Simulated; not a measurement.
A series at Ge: from `[CH3][GeH]([CH3])[CH3]`, ligands are replaced one by one, each step taking up HCl and setting free CH₄; n counts the steps. PBE0-D4/def2-TZVP geometries.

CBS adds triple-zeta CCSD(T) − MP2 to the MP2 limit, frozen cores; atoms without spin–orbit coupling. Outer-core shells of Ge are correlated without core-valence functions. Scalar relativity is left out up to krypton. Spin–orbit coupling is left out.

```csv
n,molecule,"atomization energy, CCSD(T)/CBS (kJ/mol)"
0,`[CH3][GeH]([CH3])[CH3]`,5038.7
1,`[CH3][GeH]([CH3])[Cl]`,?
2,`[CH3][GeH]([Cl])[Cl]`,2613.2
3,`[Cl][GeH]([Cl])[Cl]`,1371.7
```

By hand: fit a straight line y = ȳ + b (n − n̄) to the 3 given rows and predict n = 1.

n̄ = 1.667, ȳ = 3007.87; Σ(n − n̄)(y − ȳ) = -5697.83, Σ(n − n̄)² = 4.667, so b = -1220.88 kJ/mol a step. Prediction: 3007.87 + (-1220.88) × (-0.667) = 3822.2 kJ/mol.

By hand: compare with the computed value, 3835.0 kJ/mol, and give the steps along the whole series.

The line misses by 12.8 kJ/mol (computed minus predicted). Steps: -1203.7, -1221.8, -1241.5 kJ/mol.

The steps differ by up to 37.8 kJ/mol, small against a whole step but well beyond the method's doubt, so the ligands' effects don't simply add. The miss is 0.3 % of the series' range. The energies themselves are unsure by some kJ/mol a bond, though much of that is common to the series.

Wall-clock times of runs on species here (5 to 14 atoms): PBE0-D4/def2-TZVP relaxation (4 runs), 5.5 to 28 s each; PBE0-D4/def2-TZVP vibrational analysis (4 runs), 40 s to 2.7 min each. They ran on 2 to 4 threads of various AMD EPYC, Arm Neoverse and Intel Xeon processors (where recorded). Some hosts were shared, so the times are rough. The program was a development build.
